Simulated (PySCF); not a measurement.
Metal–ligand bonds in Zn(Cl)1–Y. All species are isolated molecules in the gas phase. One relaxed conformer stands for each flexible species; it need not be the lowest. Multiplicities are imposed; where one is given, others were not computed. Strings in code marks are SMILES.

The HOMO–LUMO gap from two functionals at the same geometries (r2SCAN-D4/def2-SVP), both in PySCF: PBE-D3(BJ)/def2-TZVP and TPSSh-D3(BJ)/def2-TZVP. 

```tsv
species	TPSSh-D3(BJ)/def2-TZVP (eV)
Y = F	6.44
Y = Br	5.97
Y = OH ([Zn(Cl)(OH)])	6.00
Y = NH2 ([Zn(Cl)(NH2)])	5.36
Y = CH3 ([Zn(Cl)(CH3)])	7.12
Y = OCH3 ([Zn(Cl)(OCH3)])	5.25
Y = N(CH3)2 ([Zn(Cl)(N(CH3)2)])	4.25
```

Task: What does PBE-D3(BJ)/def2-TZVP give for each?

Result: 
- Y = F: 5.22
- Y = Br: 4.85
- Y = OH ([Zn(Cl)(OH)]): 4.75
- Y = NH2 ([Zn(Cl)(NH2)]): 4.26
- Y = CH3 ([Zn(Cl)(CH3)]): 5.98
- Y = OCH3 ([Zn(Cl)(OCH3)]): 4.01
- Y = N(CH3)2 ([Zn(Cl)(N(CH3)2)]): 3.16
Over these rows, drawn at random from the members with no instability flagged (it was tested for open shells, ions and some series alone), PBE minus TPSSh-D3(BJ): mean -1.16 eV, from -1.25 eV to -1.09 eV.
